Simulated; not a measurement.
## Nudged elastic band run: FH6NSSi

Input file:

```yaml
crystal:
  periodic: [false, false, false]
  atoms:
    - { symbol: Si, position_ang: [-0.164347, 0.327094, 0.097048] }
    - { symbol: "N", position_ang: [0.018098, 0.480783, 1.785294] }
    - { symbol: H, position_ang: [-0.773023, 0.660998, 2.394011] }
    - { symbol: H, position_ang: [0.755241, -0.035187, 2.259848] }
    - { symbol: H, position_ang: [1.148936, 0.502045, -0.572105] }
    - { symbol: H, position_ang: [-1.198462, 1.294611, -0.350032] }
    - { symbol: F, position_ang: [-0.695763, -1.152492, -0.393934] }
    - { symbol: S, position_ang: [1.732789, -2.717483, 1.452117] }
    - { symbol: H, position_ang: [0.836487, -2.523328, 0.457534] }
    - { symbol: H, position_ang: [0.749844, -3.03864, 2.320519] }
basis:
  gaussian: { orbitals: def2-SVP }
hamiltonian:
  xc: r2scan
  dispersion: d4
neb:
  order_check: false
  images: 7
  f_tol: 0.03
  max_iterations: 47
  final_atoms:
    - { symbol: Si, position_ang: [0.05013341, -0.51482327, 0.05482894] }
    - { symbol: "N", position_ang: [0.20670368, -0.05817992, 2.29945565] }
    - { symbol: H, position_ang: [-0.21269334, 0.85381031, 2.49195022] }
    - { symbol: H, position_ang: [1.17368346, -0.02394955, 2.63072157] }
    - { symbol: H, position_ang: [0.88764483, 0.71646141, 0.01122816] }
    - { symbol: H, position_ang: [-1.39048909, -0.32034045, 0.38234568] }
    - { symbol: F, position_ang: [-0.04920679, -0.87667113, -1.5564618] }
    - { symbol: S, position_ang: [0.99111147, -2.34096391, 0.74541292] }
    - { symbol: H, position_ang: [1.03531529, -2.89129025, -0.48685504] }
    - { symbol: H, position_ang: [-0.28240292, -0.74565224, 2.87767371] }
  initial_path:
    images:
      - { positions_ang: [[-0.164347, 0.327094, 0.097048], [0.018098, 0.480783, 1.785294], [-0.773023, 0.660998, 2.394011], [0.755241, -0.035187, 2.259848], [1.148936, 0.502045, -0.572105], [-1.198462, 1.294611, -0.350032], [-0.695763, -1.152492, -0.393934], [1.732789, -2.717483, 1.452117], [0.836487, -2.523328, 0.457534], [0.749844, -3.03864, 2.320519]] }
      - { positions_ang: [[-0.12751395, 0.24927723, 0.07656891], [0.01768334, 0.35480731, 1.88510155], [-0.79256609, 0.41884098, 2.4762444], [0.79153468, 0.03420124, 2.37133776], [1.19973076, 0.38414153, -0.55209265], [-1.07806653, 1.27416184, -0.37225465], [-0.71402293, -1.18313055, -0.42697503], [1.62120819, -2.52360775, 1.27303769], [0.75345608, -2.66657941, 0.49562647], [0.73835645, -2.54371142, 2.22370555]] }
      - { positions_ang: [[-0.09068089, 0.17146046, 0.05608983], [0.01726868, 0.22883163, 1.98490909], [-0.81210919, 0.17668396, 2.5584778], [0.82782836, 0.10358947, 2.48282752], [1.25052552, 0.26623806, -0.53208031], [-0.95767106, 1.25371268, -0.39447731], [-0.73228287, -1.21376911, -0.46001605], [1.50962738, -2.32973249, 1.09395839], [0.67042516, -2.80983082, 0.53371895], [0.7268689, -2.04878284, 2.1268921]] }
      - { positions_ang: [[-0.05384784, 0.09364369, 0.03561074], [0.01685401, 0.10285594, 2.08471664], [-0.83165228, -0.06547306, 2.64071121], [0.86412204, 0.17297771, 2.59431727], [1.30132028, 0.14833459, -0.51206796], [-0.83727559, 1.23326352, -0.41669996], [-0.7505428, -1.24440766, -0.49305708], [1.39804657, -2.13585724, 0.91487908], [0.58739425, -2.95308222, 0.57181142], [0.71538135, -1.55385427, 2.03007865]] }
      - { positions_ang: [[-0.01701479, 0.01582692, 0.01513165], [0.01643935, -0.02311975, 2.18452419], [-0.85119537, -0.30763008, 2.72294461], [0.90041572, 0.24236595, 2.70580703], [1.35211504, 0.03043112, -0.49205562], [-0.71688012, 1.21281436, -0.43892262], [-0.76880273, -1.27504622, -0.5260981], [1.28646577, -1.94198198, 0.73579977], [0.50436333, -3.09633363, 0.60990389], [0.7038938, -1.05892569, 1.93326519]] }
      - { positions_ang: [[-0.00022774, -0.11683563, 0.02505597], [0.06400543, -0.03188479, 2.21325705], [-0.69156986, -0.01726998, 2.66519601], [0.96873266, 0.17578707, 2.68703567], [1.23599749, 0.20193869, -0.36623467], [-0.88528236, 0.82952566, -0.23360554], [-0.58890375, -1.17545244, -0.78368903], [1.21262719, -2.04172746, 0.73820306], [0.63710132, -3.04507279, 0.33571416], [0.45731962, -0.98060733, 2.16936732]] }
      - { positions_ang: [[0.01655931, -0.24949818, 0.03498029], [0.11157151, -0.04064983, 2.24198992], [-0.53194436, 0.27309012, 2.60744742], [1.03704959, 0.1092082, 2.6682643], [1.11987993, 0.37344626, -0.24041373], [-1.05368461, 0.44623695, -0.02828847], [-0.40900476, -1.07585867, -1.04127995], [1.13878862, -2.14147294, 0.74060635], [0.76983931, -2.99381194, 0.06152442], [0.21074544, -0.90228896, 2.40546945]] }
      - { positions_ang: [[0.03334636, -0.38216072, 0.04490462], [0.1591376, -0.04941487, 2.27072278], [-0.37231885, 0.56345021, 2.54969882], [1.10536652, 0.04262932, 2.64949294], [1.00376238, 0.54495384, -0.11459278], [-1.22208685, 0.06294825, 0.1770286], [-0.22910578, -0.9762649, -1.29887088], [1.06495005, -2.24121843, 0.74300963], [0.9025773, -2.9425511, -0.21266531], [-0.03582874, -0.8239706, 2.64157158]] }
      - { positions_ang: [[0.05013341, -0.51482327, 0.05482894], [0.20670368, -0.05817992, 2.29945565], [-0.21269334, 0.85381031, 2.49195022], [1.17368346, -0.02394955, 2.63072157], [0.88764483, 0.71646141, 0.01122816], [-1.39048909, -0.32034045, 0.38234568], [-0.04920679, -0.87667113, -1.5564618], [0.99111147, -2.34096391, 0.74541292], [1.03531529, -2.89129025, -0.48685504], [-0.28240292, -0.74565224, 2.87767371]] }
```

Command:

```bash
$ dft run input.yaml --threads 2 --pin off --max-ram 3072MiB --backend cpu --events-out ev --progress --plain --runs-dir out
```

Output, in part (warnings, iteration lines, the closing report on the highest movable image, with atoms numbered from 0):

```
NEB end point (image 0): max|allowed force component| = 1.286e-2 eV/Å (the criterion of neb.relax_end_points is 1.000e-2)
NEB end point (image 8): max|allowed force component| = 2.869e-2 eV/Å (the criterion of neb.relax_end_points is 1.000e-2)
NEB iter   1: max|band force component| = 1.598e1 eV/Å  barrier→ = 6.5440 eV  barrier← = 6.7702 eV  Δτ_max = 0.2000 Å  (244 SCF iters)
NEB iter   2: max|band force component| = 5.257e0 eV/Å  barrier→ = 1.6608 eV  barrier← = 1.8869 eV  Δτ_max = 0.2000 Å  (241 SCF iters)
NEB iter   3: max|band force component| = 2.815e0 eV/Å  barrier→ = 1.2497 eV  barrier← = 1.4759 eV  Δτ_max = 0.2000 Å  (226 SCF iters)
NEB iter   4: max|band force component| = 1.252e0 eV/Å  barrier→ = 1.1227 eV  barrier← = 1.3489 eV  Δτ_max = 0.1926 Å  (217 SCF iters)
NEB iter   5: max|band force component| = 8.569e-1 eV/Å  barrier→ = 1.0040 eV  barrier← = 1.2302 eV  Δτ_max = 0.2000 Å  (202 SCF iters)
NEB iter   6: max|band force component| = 1.201e0 eV/Å  barrier→ = 0.9349 eV  barrier← = 1.1610 eV  Δτ_max = 0.0996 Å  (210 SCF iters)
NEB iter   7: max|band force component| = 5.105e-1 eV/Å  barrier→ = 0.8506 eV  barrier← = 1.0767 eV  Δτ_max = 0.1992 Å  (204 SCF iters)
NEB iter   8: max|band force component| = 9.379e-1 eV/Å  barrier→ = 0.9842 eV  barrier← = 1.2104 eV  Δτ_max = 0.1009 Å  (213 SCF iters)
NEB iter   9: max|band force component| = 6.800e-1 eV/Å  barrier→ = 0.9596 eV  barrier← = 1.1857 eV  Δτ_max = 0.1004 Å  (201 SCF iters)
NEB iter  10: max|band force component| = 5.044e-1 eV/Å  barrier→ = 1.0383 eV  barrier← = 1.2645 eV  CI = image 3  Δτ_max = 0.1011 Å  (205 SCF iters)
NEB iter  11: max|band force component| = 9.031e-1 eV/Å  barrier→ = 1.0585 eV  barrier← = 1.2847 eV  CI = image 3  Δτ_max = 0.0507 Å  (204 SCF iters)
NEB iter  12: max|band force component| = 3.991e-1 eV/Å  barrier→ = 1.0398 eV  barrier← = 1.2660 eV  CI = image 3  Δτ_max = 0.0999 Å  (205 SCF iters)
NEB iter  13: max|band force component| = 2.135e-1 eV/Å  barrier→ = 1.0093 eV  barrier← = 1.2355 eV  CI = image 3  Δτ_max = 0.1002 Å  (202 SCF iters)
NEB iter  14: max|band force component| = 3.788e-1 eV/Å  barrier→ = 1.0156 eV  barrier← = 1.2417 eV  CI = image 3  Δτ_max = 0.0502 Å  (203 SCF iters)
NEB iter  15: max|band force component| = 1.877e-1 eV/Å  barrier→ = 1.0065 eV  barrier← = 1.2326 eV  CI = image 3  Δτ_max = 0.1006 Å  (200 SCF iters)
NEB iter  16: max|band force component| = 3.013e-1 eV/Å  barrier→ = 1.0027 eV  barrier← = 1.2289 eV  CI = image 3  Δτ_max = 0.0498 Å  (207 SCF iters)
NEB iter  17: max|band force component| = 1.405e-1 eV/Å  barrier→ = 1.0028 eV  barrier← = 1.2289 eV  CI = image 3  Δτ_max = 0.0889 Å  (202 SCF iters)
NEB iter  18: max|band force component| = 2.144e-1 eV/Å  barrier→ = 1.0019 eV  barrier← = 1.2281 eV  CI = image 3  Δτ_max = 0.0277 Å  (194 SCF iters)
NEB iter  19: max|band force component| = 2.048e-1 eV/Å  barrier→ = 1.0013 eV  barrier← = 1.2275 eV  CI = image 3  Δτ_max = 0.0443 Å  (187 SCF iters)
NEB iter  20: max|band force component| = 1.738e-1 eV/Å  barrier→ = 1.0012 eV  barrier← = 1.2274 eV  CI = image 3  Δτ_max = 0.0321 Å  (196 SCF iters)
NEB iter  21: max|band force component| = 6.380e-2 eV/Å  barrier→ = 1.0012 eV  barrier← = 1.2273 eV  CI = image 3  Δτ_max = 0.0196 Å  (176 SCF iters)
NEB iter  22: max|band force component| = 4.291e-2 eV/Å  barrier→ = 1.0011 eV  barrier← = 1.2273 eV  CI = image 3  Δτ_max = 0.0442 Å  (160 SCF iters)
NEB iter  23: max|band force component| = 9.665e-2 eV/Å  barrier→ = 1.0011 eV  barrier← = 1.2273 eV  CI = image 3  Δτ_max = 0.0222 Å  (158 SCF iters)
NEB iter  24: max|band force component| = 5.935e-2 eV/Å  barrier→ = 1.0011 eV  barrier← = 1.2273 eV  CI = image 3  Δτ_max = 0.0221 Å  (153 SCF iters)
NEB iter  25: max|band force component| = 6.339e-2 eV/Å  barrier→ = 1.0011 eV  barrier← = 1.2273 eV  CI = image 3  Δτ_max = 0.0098 Å  (148 SCF iters)
NEB iter  26: max|band force component| = 1.304e-2 eV/Å  barrier→ = 1.0011 eV  barrier← = 1.2273 eV  CI = image 3  Δτ_max = 0.0000 Å  (343 SCF iters)
Total energy: -23006.32267618 eV, -845.4667641041 hartree
Atom 0 at     0.102025    -0.047752     0.109024 Å, force     0.000294    -0.000237    -0.000280 eV/Å
Atom 1 at     0.113659    -0.177189     1.968022 Å, force    -0.000215    -0.000181     0.000843 eV/Å
Atom 2 at    -0.820904    -0.298446     2.370026 Å, force     0.000107    -0.000560    -0.000108 eV/Å
Atom 3 at     0.575093     0.597107     2.455807 Å, force    -0.000009     0.000207    -0.000387 eV/Å
Atom 4 at     1.435526     0.281609    -0.437838 Å, force    -0.000127     0.000023    -0.000510 eV/Å
Atom 5 at    -0.702962     1.211672    -0.037550 Å, force    -0.000032     0.000424     0.000131 eV/Å
Atom 6 at    -0.954224    -1.110890    -0.515882 Å, force     0.000510     0.000158     0.000154 eV/Å
Atom 7 at     1.503308    -2.342341     0.801508 Å, force    -0.000242    -0.000246    -0.000312 eV/Å
Atom 8 at     0.402003    -3.125635     0.805945 Å, force     0.000068    -0.000179     0.000100 eV/Å
Atom 9 at     0.756277    -1.189734     1.931238 Å, force    -0.000354     0.000590     0.000368 eV/Å
Dipole moment:    -0.399099     0.761107     0.705853 e Å
```

It converged. A vibrational analysis at the climbing image gives one clearly imaginary mode, 549i cm⁻¹: a first-order saddle point. The orbitals stay closed-shell, which can raise the energy where a bond breaks towards radicals; this wasn't checked here.

Final band (atoms are numbered from 1 in the order of the input):

```json
{"image": "0", "path coordinate (Å)": "0.00", "energy (eV)": "0.00", "Si1–N2 (Å)": "1.71", "S8–H10 (Å)": "1.35", "Si1–S8 (Å)": "3.83"}
{"image": "1", "path coordinate (Å)": "1.11", "energy (eV)": "0.05", "Si1–N2 (Å)": "1.71", "S8–H10 (Å)": "1.35", "Si1–S8 (Å)": "3.80"}
{"image": "2", "path coordinate (Å)": "2.22", "energy (eV)": "0.16", "Si1–N2 (Å)": "1.73", "S8–H10 (Å)": "1.37", "Si1–S8 (Å)": "3.59"}
{"image": "3", "path coordinate (Å)": "3.33", "energy (eV)": "1.00", "Si1–N2 (Å)": "1.86", "S8–H10 (Å)": "1.78", "Si1–S8 (Å)": "2.78"}
{"image": "4", "path coordinate (Å)": "4.60", "energy (eV)": "0.57", "Si1–N2 (Å)": "2.11", "S8–H10 (Å)": "2.39", "Si1–S8 (Å)": "2.29"}
{"image": "5", "path coordinate (Å)": "5.88", "energy (eV)": "-0.09", "Si1–N2 (Å)": "2.27", "S8–H10 (Å)": "2.58", "Si1–S8 (Å)": "2.18"}
{"image": "6", "path coordinate (Å)": "7.15", "energy (eV)": "-0.09", "Si1–N2 (Å)": "2.60", "S8–H10 (Å)": "3.03", "Si1–S8 (Å)": "2.15"}
{"image": "7", "path coordinate (Å)": "8.43", "energy (eV)": "-0.17", "Si1–N2 (Å)": "2.39", "S8–H10 (Å)": "2.72", "Si1–S8 (Å)": "2.16"}
{"image": "8", "path coordinate (Å)": "9.71", "energy (eV)": "-0.23", "Si1–N2 (Å)": "2.30", "S8–H10 (Å)": "2.95", "Si1–S8 (Å)": "2.17"}
```

The run took 8.7 min on 2 threads of Arm Neoverse V2, on a shared host, peak memory 0.17 GiB.
